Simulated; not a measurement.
Species: Zn VI. Configuration: [Ar] 3d7.

Method: scalar-relativistic Kohn-Sham, PBEsol, spin-unpolarised, spherical densities, finite nucleus; Fermi nuclear charge, rms radius 3.9283 fm; computed with a radial shooting solver on a logarithmic mesh with Libxc functionals.

Energy parts (eV):
total: -48617.163
kinetic: 49394.257
electron-nucleus: -114858.691
Hartree: 18675.258
exchange-correlation: -1827.987

Orbitals (lengths in bohr, moments of r in powers of bohr; <r^-3> diverges for s and p1/2; r(max) is where P^2 peaks):
| orbital | occ. | eigenvalue (eV) | <r^2> | r(max) | <r^-3> |
|---|---|---|---|---|---|
| 1s | 2 | -9612.686 | 0.003409 | 0.03293 | - |
| 2s | 2 | -1254.316 | 0.06043 | 0.1894 | - |
| 2p | 6 | -1100.396 | 0.04824 | 0.1522 | 793.5 |
| 3s | 2 | -220.3932 | 0.5100 | 0.5834 | - |
| 3p | 6 | -173.9997 | 0.5517 | 0.5846 | 110.3 |
| 3d | 7 | -98.3563 | 0.6642 | 0.5392 | 12.16 |
| 4s | 0 | -64.4353 | 3.371 | 1.581 | - |
| 4p | 0 | -52.9019 | 4.128 | 1.742 | 16.51 |

The highest occupied level is 3d at -98.356 eV. Summed over all electrons, <r^2> = 9.397 bohr^2, which gives a Langevin (diamagnetic) susceptibility term of -7.44 x 10^-6 cm^3/mol. The electron density at the nucleus is 2.529e+04 e/bohr^3 (large components only). For comparison, the ionisation energy in NIST's Atomic Spectra Database is 108 eV (semi-empirical). In exact Kohn-Sham theory the highest level is minus the ionisation energy, but local and semilocal functionals leave it too shallow, through self-interaction and a potential that decays too fast; potentials with the right tail come closer.

Beside tabulated values, note that spin-unpolarised runs miss the spin-polarisation part of the exchange energy of open shells.

The calculation behind this needed 0.1 s of wall time on one thread (processor not recorded).
